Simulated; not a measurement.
Reactions of C2H8SiTe, SMILES `CC([SiH3])[TeH]`.

Program: an electronic-structure code. Geometries: PBE0-D4/def2-TZVP. ΔE: electronic, gas phase. CCSD(T)/CBS adds triple-zeta CCSD(T) − MP2 to the extrapolated MP2 energy (def2 sets, frozen cores). This one scheme is used for every species. DFT in def2-TZVPP. def2 core potentials past Kr. For Ge, Te outer-core shells are correlated without core-valence functions, which leaves a few kJ/mol of doubt a bond. Scalar relativity is left out up to krypton. One conformer a species, not always the lowest.

| reaction | PBE-D4 (kcal/mol) | CCSD(T)/CBS(def2) (kcal/mol) |
| --- | --- | --- |
| `CC([SiH3])[TeH]` + `NBF` → `NB(F)[TeH]` + `CC[SiH3]` | -16.3 | -14.3 |
| `CC([SiH3])[TeH]` + `C[SiH2]N` → `C[SiH](N)[TeH]` + `CC[SiH3]` | -24.7 | -22.9 |
| `CC([SiH3])[TeH]` + `ClC[TeH]` → `[SiH3][Te]CCl` + `CC[TeH]` | -15.4 | -14.4 |
| `CC([SiH3])[TeH]` + `F[SiH2]CS` → `[SiH3][SiH2]CS` + `CC(F)[TeH]` | 44.3 | 53.4 |
| `CC([SiH3])[TeH]` + `N[CH2][GeH3]` → `[SiH3]N[CH2][GeH3]` + `CC[TeH]` | -10.1 | -10.8 |
| `CC([SiH3])[TeH]` + `NB(O)CO` → `NB(O)[TeH]` + `CC([SiH3])CO` | -9.1 | -8.6 |
| `CC([SiH3])[TeH]` + `B[SiH2]CS` → `B[SiH2]CS[SiH3]` + `CC[TeH]` | -14.1 | -13.1 |
| `CC([SiH3])[TeH]` + `C[SiH](F)CF` → `C[SiH]([SiH3])CF` + `CC(F)[TeH]` | 45.6 | 54.8 |

Largest T1 diagnostic: 0.012, for `[SiH3][SiH2]CS`.

Wall times of runs on species here (6 to 15 atoms): PBE-D4/def2-TZVPP single point (21 runs), 0.45 to 5 s each; CCSD(T)/def2-TZVPP single point (21 runs), 3.1 s to 15 min each. They ran on 2 to 4 threads of various AMD EPYC, Arm Neoverse and Intel Xeon processors (where recorded). Some hosts were shared, and the program was a development build.
